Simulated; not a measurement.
Program: an electronic-structure code.

input.yaml

```yaml
accuracy: low
crystal:
  lattice:
    - [7.958114, 0.0, 0.0]
    - [0.0, 7.958114, 0.0]
    - [0.0, 0.0, 7.958114]
  atoms:
    - { symbol: C, position: [0.70553344, 0.81807445, 0.27838407] }
    - { symbol: H, position: [0.75801516, 0.89714233, 0.38264333] }
    - { symbol: H, position: [0.64889645, 0.71263695, 0.33369931] }
    - { symbol: H, position: [0.82316546, 0.77497262, 0.20533854] }
    - { symbol: H, position: [0.61039647, 0.89880761, 0.22914406] }
    - { symbol: C, position: [0.97450048, 0.49276523, 0.49357641] }
    - { symbol: H, position: [1.09964698, 0.45686061, 0.46778079] }
    - { symbol: H, position: [0.95398334, 0.51304878, 0.61775973] }
    - { symbol: H, position: [0.91234506, 0.38137087, 0.45671764] }
    - { symbol: H, position: [0.9320073, 0.62676673, 0.45689569] }
    - { symbol: C, position: [0.07225398, 0.38700755, -0.01778939] }
    - { symbol: H, position: [0.18186951, 0.3780783, -0.09909279] }
    - { symbol: H, position: [0.08074951, 0.49891904, 0.05640188] }
    - { symbol: H, position: [0.0822421, 0.25819717, 0.03101498] }
    - { symbol: H, position: [-0.01798689, 0.38281073, -0.10438297] }
    - { symbol: C, position: [0.29767786, 0.88448159, 0.93480919] }
    - { symbol: H, position: [0.21378337, 0.87279987, 1.040163] }
    - { symbol: H, position: [0.36536506, 0.9937106, 0.90708601] }
    - { symbol: H, position: [0.23870462, 0.85960837, 0.81202753] }
    - { symbol: H, position: [0.3927725, 0.76849925, 0.93743587] }
    - { symbol: C, position: [0.35845778, 0.11370231, 0.45782923] }
    - { symbol: H, position: [0.2846743, 0.17170923, 0.5415137] }
    - { symbol: H, position: [0.2753048, 0.0095023, 0.43815107] }
    - { symbol: H, position: [0.48240558, 0.07583349, 0.52480324] }
    - { symbol: H, position: [0.40013337, 0.16882753, 0.34938961] }
    - { symbol: C, position: [0.47763378, 0.57270865, 0.60938751] }
    - { symbol: H, position: [0.50526181, 0.68043173, 0.68014007] }
    - { symbol: H, position: [0.36159481, 0.6147805, 0.56704536] }
    - { symbol: H, position: [0.46950061, 0.45971237, 0.68101447] }
    - { symbol: H, position: [0.56960835, 0.56430704, 0.51745335] }
    - { symbol: C, position: [0.58559144, 0.39232864, 0.10314028] }
    - { symbol: H, position: [0.48977131, 0.44414136, 0.18792627] }
    - { symbol: H, position: [0.70693888, 0.4583797, 0.11103036] }
    - { symbol: H, position: [0.55401599, 0.40189645, -0.03196257] }
    - { symbol: H, position: [0.60704243, 0.24866811, 0.13952658] }
    - { symbol: C, position: [0.78572215, 1.01904368, 0.766945] }
    - { symbol: H, position: [0.79275477, 1.05666033, 0.90299831] }
    - { symbol: H, position: [0.7925354, 0.87562651, 0.75826844] }
    - { symbol: H, position: [0.88929218, 1.06558967, 0.6964008] }
    - { symbol: H, position: [0.66041799, 1.07167905, 0.7321756] }
basis:
  ecutwfc: 500.0
kpoints:
  mp_grid: { grid: [1, 1, 1] }
hamiltonian:
  xc: r2scan
  dispersion: d3bj
scf:
  occupations: { method: fermi_dirac, width: 0.02 }
  lower_state_search: "off"
  max_iter: 81
md:
  timestep: 0.75
  n_steps: 25
  ensemble: nvt
  temperature: 1500.0
  initial_velocities: maxwell_boltzmann
  seed: 905548
  nose_hoover: { tau: 5.0, chain_length: 1 }
```

Run as:

```bash
$ dft run input.yaml --threads 1 --pin off --max-ram 3072MiB --backend cpu --events-out ev --progress --plain --runs-dir out
```

**Question.** What happens when this is run?

**Answer.** The input was rejected before any iteration.

```
Error: YAML parse error: error: line 62 column 13: unknown variant `nvt`, expected one of nve, nve_milne, nvt_langevin, nvt_nose_hoover, npt_langevin
  --> <input>:62:13
   |
60 |   timestep: 0.75
61 |   n_steps: 25
62 |   ensemble: nvt
   |             ^ unknown variant `nvt`, expected one of nve, nve_milne, nvt_langevin, nvt_nose_hoover, npt_langevin
63 |   temperature: 1500.0
64 |   initial_velocities: maxwell_boltzmann
```

The r2SCAN-D3(BJ) dynamics run behind this (40 atoms in its input) lasted 0.02 s of wall time on one thread of Arm Neoverse V1. The host was shared, so the time is rough. The program was a development build.
